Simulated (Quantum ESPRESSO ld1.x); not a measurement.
The run below uses ld1.x (Quantum ESPRESSO 7.5).

```
 &input
    zed=90.0,
    iswitch=1,
    rel=1,
    lsd=1,
    dft='PW',
    config='[Rn] 6d1 7s1 7p1',
    verbosity='high',
    prefix='ld1',
    max_out_wfc=37,
    file_charge='ld1.rho',
 /
```

Output (excerpt):

```
     Program LD1 v.7.5 starts

     --------------------------- All-electron run ----------------------------

     scalar relativistic calculation

     atomic number is 90.00
     dft =PW   lsd =1 sic =0 latt =0  beta=0.20 tr2=1.0E-14
     Exchange-correlation= PW
                           (   1   4   0   0   0   0   0)
     mesh =2139 r(mesh) =  99.90206 a.u. xmin = -8.00 dx = 0.00800
     1 Ry =  13.60569312 eV, c = 137.03599908

     n l     nl                  e(Ry)          e(Ha)          e(eV)
     1 0     1S 1( 1.00)   -8084.129685186   -4042.064842593-109990.1876631
     2 0     2S 1( 1.00)   -1499.687649566    -749.843824783 -20404.2899403
     2 1     2P 1( 3.00)   -1254.983672045    -627.491836022 -17074.9227162
     3 0     3S 1( 1.00)    -376.329771988    -188.164885994  -5120.2273907
     3 1     3P 1( 3.00)    -308.051817877    -154.025908938  -4191.2585000
     4 0     4S 1( 1.00)     -95.039561845     -47.519780923  -1293.0791130
     4 1     4P 1( 3.00)     -72.722831092     -36.361415546   -989.4445229
     3 2     3D 1( 5.00)    -246.884745006    -123.442372503  -3359.0380773
     5 0     5S 1( 1.00)     -21.472873381     -10.736436690   -292.1533257
     5 1     5P 1( 3.00)     -14.650753044      -7.325376522   -199.3336499
     4 2     4D 1( 5.00)     -49.626463718     -24.813231859   -675.2024361
     6 0     6S 1( 1.00)      -4.038662686      -2.019331343    -54.9488051
     5 2     5D 1( 5.00)      -7.331886838      -3.665943419    -99.7554023
     4 3     4F 1( 7.00)     -24.880451968     -12.440225984   -338.5157942
     6 1     6P 1( 3.00)      -2.362863411      -1.181431706    -32.1483945
     6 2     6D 1( 1.00)      -0.809864061      -0.404932030    -11.0187619
     7 0     7S 1( 1.00)      -0.844570515      -0.422285257    -11.4909672
     7 1     7P 1( 1.00)      -0.515146023      -0.257573011     -7.0089187
     1 0     1S 2( 1.00)   -8084.128506682   -4042.064253341-109990.1716288
     2 0     2S 2( 1.00)   -1499.685803516    -749.842901758 -20404.2648235
     2 1     2P 2( 3.00)   -1254.981949626    -627.490974813 -17074.8992815
     3 0     3S 2( 1.00)    -376.328430350    -188.164215175  -5120.2091368
     3 1     3P 2( 3.00)    -308.050429150    -154.025214575  -4191.2396054
     4 0     4S 2( 1.00)     -95.037399519     -47.518699759  -1293.0496931
     4 1     4P 2( 3.00)     -72.720574009     -36.360287005   -989.4138137
     3 2     3D 2( 5.00)    -246.883125028    -123.441562514  -3359.0160364
     5 0     5S 2( 1.00)     -21.466934119     -10.733467059   -292.0725179
     5 1     5P 2( 3.00)     -14.644390106      -7.322195053   -199.2470778
     4 2     4D 2( 5.00)     -49.623936151     -24.811968076   -675.1680468
     6 0     6S 2( 1.00)      -4.013675641      -2.006837821    -54.6088391
     5 2     5D 2( 5.00)      -7.323829819      -3.661914910    -99.6457810
     4 3     4F 2( 7.00)     -24.877823460     -12.438911730   -338.4800316
     6 1     6P 2( 3.00)      -2.321905142      -1.160952571    -31.5911288
     6 2     6D 2( 0.00)      -0.728475849      -0.364237925     -9.9114188
     7 0     7S 2( 0.00)      -0.743749755      -0.371874878    -10.1192309
     7 1     7P 2( 0.00)      -0.429688039      -0.214844020     -5.8462036

     final scf error:  9.2E-15 reached in  38 iterations

     Etot =  -52867.791473 Ry,  -26433.895736 Ha, -719302.946870 eV
     Total magnetization:    3.00 Bohr mag.

     Ekin =   61680.892159 Ry,   30840.446079 Ha,  839211.290266 eV
     Encl = -133358.556998 Ry,  -66679.278499 Ha,-1814435.601838 eV
     Eh   =   19689.735640 Ry,    9844.867820 Ha,  267892.500786 eV
     Exc  =    -879.862274 Ry,    -439.931137 Ha,  -11971.136084 eV
```

Run on one thread of a shared host, so times are rough (Intel(R) Xeon(R) Processor @ 2.60GHz): 1.3 s of CPU time, 1.9 s wall, 38 iterations on 2139 mesh points.
